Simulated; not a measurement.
Excited configurations of Th+: one electron is placed in a higher orbital outside [Rn] 5f1 6d1. The ground configuration is [Rn] 6d1 7s2. Calculated with a radial shooting solver on a logarithmic mesh with Libxc functionals: scalar-relativistic Kohn-Sham, r2SCAN, spin-unpolarised, spherical densities, finite nucleus; meta-GGA in the generalised Kohn-Sham scheme; Fermi nuclear charge, rms radius 5.7848 fm. Excitation = E - E(ground); binding = E(ion) - E, where the ion is the core of charge +2; n* = 2/sqrt(2 binding) in atomic units, and the quantum defect is n - n*.

| outer orbital | excitation (eV) | binding (eV) | n* | quantum defect | eigenvalue (eV) | <r> (bohr) |
|---|---|---|---|---|---|---|
| 6f | 8.546 | 3.374 | 4.016 | 1.984 | -2.362 | 8.970 |
| 7s | 0.763 | 11.157 | 2.209 | 4.791 | -8.751 | 3.966 |
| 7d | 7.506 | 4.414 | 3.511 | 3.489 | -3.268 | 8.033 |
| 7f | 9.685 | 2.235 | 4.935 | 2.065 | -1.679 | 15.57 |

Estimate the row for 7p.

Answer. excitation (eV) 4.370; binding (eV) 7.550; n* 2.685; quantum defect 4.315; eigenvalue (eV) -5.745; <r> (bohr) 5.222. The Delta-SCF ionisation energy is 11.920 eV (NIST Atomic Spectra Database: 12.1 eV, measured). Self-interaction in the functional shifts the binding energies and quantum defects, so they are the method's values and not measured ones. Spin polarisation and multiplet splitting are left out, so open shells lie too high by an amount that depends on their filling. Spin-orbit splitting is averaged out at the scalar-relativistic level.

Beside tabulated values, note that spin-unpolarised runs miss the spin-polarisation part of the exchange energy of open shells, and scalar-relativistic runs lack spin-orbit coupling.

Timing: 7 timed runs behind this took 0.13 to 0.17 s of wall time each (median 0.14 s), on one thread (processor not recorded).
